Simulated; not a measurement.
Consider the substitution at a C–C bond: `C=C(C)OC` + `OB(F)F` → `COB(F)F` + `C=COC`.

Computed with an electronic-structure code on PBE0-D4/def2-TZVP structures; ΔE is electronic, products minus reactants. CCSD(T)/CBS is the MP2 limit (def2-TZVPP, def2-QZVPP) plus CCSD(T) − MP2 in def2-TZVPP, frozen cores. This one scheme is used for every species. Functionals use def2-TZVPP. B3LYP here is the variant with VWN-RPA as its local correlation; programs differ in this. HSE06 is defined as in plane-wave codes. Each species was taken in one conformer, which may not be the lowest.

`C=C(C)OC`:

Cartesian coordinates in Å:
```
C 0.145 1.376 0.078
C -0.224 0.124 0.350
C -1.077 -0.272 1.505
O 0.117 -0.967 -0.374
C 0.927 -0.760 -1.505
H -0.185 2.175 0.726
H 0.766 1.641 -0.766
H -0.543 -0.979 2.145
H -1.359 0.598 2.096
H -1.982 -0.773 1.152
H 1.092 -1.740 -1.950
H 1.890 -0.318 -1.226
H 0.432 -0.107 -2.231
```

`OB(F)F`:

```xyz
5

O    -0.335   -0.387    0.878
B    -0.111    0.165   -0.328
F    -1.131    0.589   -1.046
F     1.110    0.299   -0.830
H     0.467   -0.666    1.326
```

`COB(F)F`:

```xyz
8

C     0.413    0.997    0.164
O    -0.105    0.024   -0.727
B    -0.511   -1.184   -0.321
F    -0.983   -2.037   -1.212
F    -0.462   -1.576    0.947
H     1.425    1.253   -0.151
H    -0.212    1.889    0.107
H     0.435    0.634    1.193
```

`C=COC`:

Z-matrix (Å, degrees):
```
C
O 1 1.408
H 1 1.095 2 111.0
H 1 1.089 2 106.6 3 119.3
H 1 1.095 2 111.0 3 -121.4
C 2 1.344 1 116.4 3 60.7
C 6 1.330 2 128.1 1 0.0
H 6 1.085 2 110.2 1 -180.0
H 7 1.081 6 123.6 2 -0.0
H 7 1.081 6 118.7 2 180.0
```

| level | ΔE (kcal/mol) | difference from CCSD(T)/CBS |
| --- | --- | --- |
| LDA (SPW92) | 18.4 | 0.4 |
| PBE-D4 | 17.2 | -0.8 |
| revPBE-D4 | 17.4 | -0.6 |
| BLYP-D4 | 15.5 | -2.5 |
| r2SCAN-D4 | 17.7 | -0.3 |
| B97M-V | 17.9 | -0.1 |
| PBE0-D4 | 17.9 | -0.1 |
| B3LYP-D4 | 16.2 | -1.8 |
| r2SCANh-D4 | 17.9 | -0.1 |
| r2SCAN0-D4 | 18.2 | 0.2 |
| HSE06-D4 | 17.9 | -0.1 |
| BHLYP-D4 | 16.4 | -1.6 |
| CAM-B3LYP-D4 | 16.3 | -1.7 |
| ωB97X-V | 16.7 | -1.3 |
| ωB97M-V | 17.5 | -0.5 |
| B2PLYP | 16.7 | -1.3 |
| PBE-QIDH | 18.6 | 0.6 |
| PBE | 16.7 | -1.3 |
| revPBE | 16.2 | -1.8 |
| BLYP | 14.6 | -3.4 |
| B3LYP | 15.4 | -2.6 |
| r2SCANh | 17.7 | -0.3 |
| r2SCAN0 | 18.0 | 0.0 |
| HSE06 | 17.5 | -0.5 |
| BHLYP | 15.9 | -2.1 |
| CAM-B3LYP | 15.9 | -2.1 |
| LC-ωPBE | 17.5 | -0.5 |
| RPA@PBE/def2-TZVPP | 16.1 | -1.9 |
| HF/def2-SVP | 14.5 | -3.5 |
| CCSD/def2-SVP | 16.6 | -1.4 |
| CCSD(T)/def2-SVP | 16.7 | -1.3 |
| HF/def2-TZVPP | 15.0 | -3.0 |
| MP2/def2-TZVPP | 19.4 | 1.4 |
| SCS-MP2/def2-TZVPP | 17.7 | -0.3 |
| CCSD/def2-TZVPP | 17.4 | -0.6 |
| CCSD(T)/def2-TZVPP | 17.7 | -0.3 |
| MP2/def2-QZVPP | 19.6 | 1.6 |
| SCS-MP2/def2-QZVPP | 17.8 | -0.2 |
| HF/CBS(def2) | 14.8 | -3.2 |
| CCSD/CBS(def2) | 17.7 | -0.3 |
| CCSD(T)/CBS | 18.0 | 0 |

Largest T1 diagnostic among the species: 0.012.

In def2-TZVPP, CCSD(T) changes the Hartree–Fock value by +2.7 kcal/mol (the triples alone add +0.3 kcal/mol) and MP2 changes it by +4.5 kcal/mol. Leaving LDA and LC-ωPBE aside and taking each functional with its dispersion term where it has one, the values spread over 3.1 kcal/mol, from BLYP-D4 to PBE-QIDH. LDA lies +1.7 kcal/mol from PBE without D4. At CCSD(T), def2-SVP lies −1.3 kcal/mol from the extrapolated value and def2-TZVPP −0.3 kcal/mol.

CCSD(T)/CBS has its own doubt, a few kJ/mol and more with outer-core shells, so smaller differences from it don't rank the levels.

Wall times of runs on species here (5 to 13 atoms): LC-wPBE/def2-TZVPP single point (2 runs), 0.85 to 2.6 s each on 4 threads; PBE0-D4/def2-TZVPP single point (4 runs), 0.75 to 3 s each on 2 to 4 threads; B3LYP-D4/def2-TZVPP single point (4 runs), 1.1 to 7 s each on 2 to 4 threads; r2SCAN-D4/def2-TZVPP single point (4 runs), 1.4 to 6.5 s each on 2 to 4 threads; PBE0-D4/def2-TZVP relaxation (4 runs), 7 to 45 s each on 2 to 4 threads; PBE0-D4/def2-TZVP vibrational analysis (4 runs), 20 s to 2.7 min each on 2 to 4 threads. They ran on Arm Neoverse V1 or Intel Xeon Platinum 8259CL (where recorded). Some hosts were shared, so the times are rough. The program was a development build.
